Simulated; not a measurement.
Problem. All-electron atom: Fr V in [Hg] 6p2 5f1 (not the ground configuration). Method: Dirac Kohn-Sham, exchange-only LDA, spin-unpolarised, spherical densities, finite nucleus; open shells fill j = l - 1/2 first; Fermi nuclear charge, rms radius 5.6951 fm; computed with a radial shooting solver on a logarithmic mesh with Libxc functionals. Some entries of the table are withheld. Estimate them.

| orbital | occ. | eigenvalue (hartree) | <r> (bohr) | <1/r> (bohr^-1) |
|---|---|---|---|---|
| 1s1/2 | 2 | -3713.923 | 0.01481 | 111.2 |
| 2s1/2 | 2 | -679.9673 | 0.06152 | 27.80 |
| 2p1/2 | 2 | -655.1523 | 0.05013 | 27.78 |
| 2p3/2 | 4 | -548.3692 | 0.05968 | 21.36 |
| 3s1/2 | 2 | -168.7032 | 0.1600 | 10.16 |
| 3p1/2 | 2 | -157.3095 | 0.1507 | 10.08 |
| 3p3/2 | 4 | -133.0854 | 0.1680 | 8.394 |
| 3d3/2 | 4 | (1) | 0.1453 | (2) |
| 3d5/2 | 6 | (3) | 0.1505 | (4) |
| 4s1/2 | 2 | -41.79839 | 0.3503 | 4.344 |
| 4p1/2 | 2 | -36.73879 | 0.3497 | 4.238 |
| 4p3/2 | 4 | -30.60136 | 0.3853 | 3.652 |
| 4d3/2 | 4 | -22.37077 | 0.3852 | 3.466 |
| 4d5/2 | 6 | -21.22836 | 0.3962 | 3.340 |
| 4f5/2 | 6 | -10.45573 | 0.3945 | 3.044 |
| 4f7/2 | 8 | -10.17555 | 0.4002 | 2.996 |
| 5s1/2 | 2 | -9.45971 | 0.7501 | 1.878 |
| 5p1/2 | 2 | -7.59226 | 0.7883 | 1.764 |
| 5p3/2 | 4 | -6.26566 | 0.8715 | 1.548 |
| 5d3/2 | 4 | -3.56198 | 1.013 | 1.305 |
| 5d5/2 | 6 | -3.37742 | 1.046 | 1.258 |
| 6s1/2 | 2 | -2.33400 | 1.697 | 0.7736 |
| 6p1/2 | 2 | -1.82715 | 1.896 | 0.6851 |
| 6p3/2 | 0 | -1.61291 | 2.091 | 0.6123 |
| 5f5/2 | 1 | -0.92041 | 1.960 | 0.6641 |
| 5f7/2 | 0 | -0.90895 | 1.994 | 0.6513 |

Solution. 
(1) 3d3/2 eigenvalue (hartree): -114.4253
(2) 3d3/2 <1/r> (bohr^-1): 8.299
(3) 3d5/2 eigenvalue (hartree): -109.3723
(4) 3d5/2 <1/r> (bohr^-1): 7.939

Time and hardware: the run behind this took 0.38 s of wall time on one thread (processor not recorded).
